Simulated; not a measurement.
Reactions of `OC(F)[SiH2]S`.

Program: an electronic-structure code. Geometries: PBE0-D4/def2-TZVP. ΔE: electronic, gas phase. CCSD(T)/CBS adds triple-zeta CCSD(T) − MP2 to the extrapolated MP2 energy (def2 sets, frozen cores). This one scheme is used for every species. def2 core potentials past Kr. For Sn outer-core shells are correlated without core-valence functions, which leaves a few kJ/mol of doubt a bond. One conformer a species, not always the lowest.

(1) Order these by ΔE at CCSD(T)/CBS, lowest first. (An estimate is asked.)
A. `OC(F)[SiH2]S` + `[NH2][Sn][OH]` → `N[SiH2]C(O)F` + `[OH][Sn][SH]`
B. `OC(F)[SiH2]S` + `[OH][AlH2]` → `[AlH2][O][SiH2]S` + `OCF`
C. `OC(F)[SiH2]S` + `CBN(C)C` → `CN(C)[SiH2]S` + `CBC(O)F`
D. `OC(F)[SiH2]S` + `CS[SiH2]BCl` → `CS[SiH2][SiH2]S` + `OC(F)BCl`
E. `OC(F)[SiH2]S` + `C[SiH3]` → `[SiH3][SiH2]S` + `CC(O)F`
F. `OC(F)[SiH2]S` + `O[SiH2]O` → `O[SiH2]OC(O)F` + `[SiH3]S`
G. `OC(F)[SiH2]S` + `OCO` → `OCO[SiH2]S` + `OCF`

Largest T1 diagnostic: 0.017, for `[NH2][Sn][OH]`.

## Answers

(1) B (-34.0 kcal/mol), G (-28.3 kcal/mol), A (-11.8 kcal/mol), D (-7.1 kcal/mol), E (-1.4 kcal/mol), F (+1.6 kcal/mol), C (+20.2 kcal/mol).

Wall-clock times of runs on species here: PBE0-D4/def2-TZVP relaxation (21 runs), 2.9 s to 2.5 min each. They ran on 2 to 4 threads of various AMD EPYC, Arm Neoverse and Intel Xeon processors (where recorded), plus one NVIDIA H100 GPU for one of the runs. Some shared hosts and GPUs; development build.
